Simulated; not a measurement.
`[CH3][Ta]([NH2])([F])=[S]` + HCl → `[CH3][Ta]([F])(=[S])[Cl]` + NH₃  (ligand exchange at a Ta–N bond)

Isolated molecules relaxed with PBE0-D4/def2-TZVP; ΔE leaves out vibrations. CCSD(T)/CBS adds triple-zeta CCSD(T) − MP2 to the extrapolated MP2 energy (def2 sets, frozen cores). This one scheme is used for every species. Functionals use def2-TZVPP. HSE06 is defined as in plane-wave codes. def2 core potentials past Kr. For Ta outer-core shells are correlated without core-valence functions, which leaves a few kJ/mol of doubt a bond. Each species was taken in one conformer, which may not be the lowest.

Is it downhill or uphill in electronic energy at CCSD(T)/CBS, and by how much? (Estimate.)

The program gave: Downhill: ΔE = -60.8 kJ/mol.

What do these levels give: PBE0-D4, r2SCANh-D4, HSE06, CCSD/def2-TZVPP, MP2/def2-QZVPP, SCS-MP2/def2-QZVPP? (Estimate.)

Computed: PBE0-D4 -63.0, r2SCANh-D4 -65.2, HSE06 -63.5, CCSD/def2-TZVPP -56.8, MP2/def2-QZVPP -68.6, SCS-MP2/def2-QZVPP -65.5 kJ/mol.

Largest T1 diagnostic among the species: 0.020, so the coupled-cluster value is less sure than usual.

At CCSD(T), def2-SVP lies +7.7 kJ/mol from the extrapolated value and def2-TZVPP +2.1 kJ/mol. Leaving LDA and LC-ωPBE aside and taking each functional with its dispersion term where it has one, the values, not all of them listed here, spread over 11.9 kJ/mol, from B97M-V to CAM-B3LYP-D4. LDA lies +6.6 kJ/mol from PBE without D4.

Wall times of runs on species here (2 to 10 atoms): PBE0-D4/def2-TZVPP single point (4 runs), 0.2 to 4 s each; CCSD(T)/def2-TZVPP single point (4 runs), 0.25 s to 6.6 min each. They ran on 2 to 4 threads of various AMD EPYC and Arm Neoverse processors (where recorded). Some hosts were shared, and the program was a development build.
